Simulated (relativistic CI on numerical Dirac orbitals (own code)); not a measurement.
Calculated at this level of theory: Dirac-Coulomb-Breit CI, orbitals from a KLI potential per configuration, QED by a radiative potential, unscaled Slater integrals (own radial code, finite nucleus).

The strongest absorption lines from the ground level of an ion, among the configurations computed and to levels below about 8540 eV (vacuum wavelength in Å, gf): 2.3212 (0.15), 2.3321 (0.13), 2.3330 (0.11), 2.6123 (0.19), 2.6132 (0.33), 3.4803 (0.26), 9.5115 (1.8), 58.336 (0.14).

Which ion is it?
A. Fl85+
B. Fm71+
C. Fl87+
D. Fl83+

A. Fl85+ has 29 electrons and the ground level 3d10 4s 2S_1/2; the strongest line goes to 3d10 4p 2P°_3/2. The pattern of lines fixes the number of electrons, and along that sequence the line energies rise steadily with the charge (about as its square where n changes within one kind of shell, about linearly where n is kept but much faster in heavy ions where fine structure, which grows about as Z⁴, sets the gap, and irregularly where shells cross), which fixes Z. Configurations outside the model, such as inner-shell arrays, can give stronger lines. At this charge energies of transitions that change n are usually good to better than 1 %, and those within a shell (Δn = 0) to a few per cent.

LS names give the leading component of a level, which can be under half, so a name can repeat, a term be missing and a line seem to break the LS rules.

Cost: the calculation behind this took 1.7 s of wall time on one thread (processor not recorded).
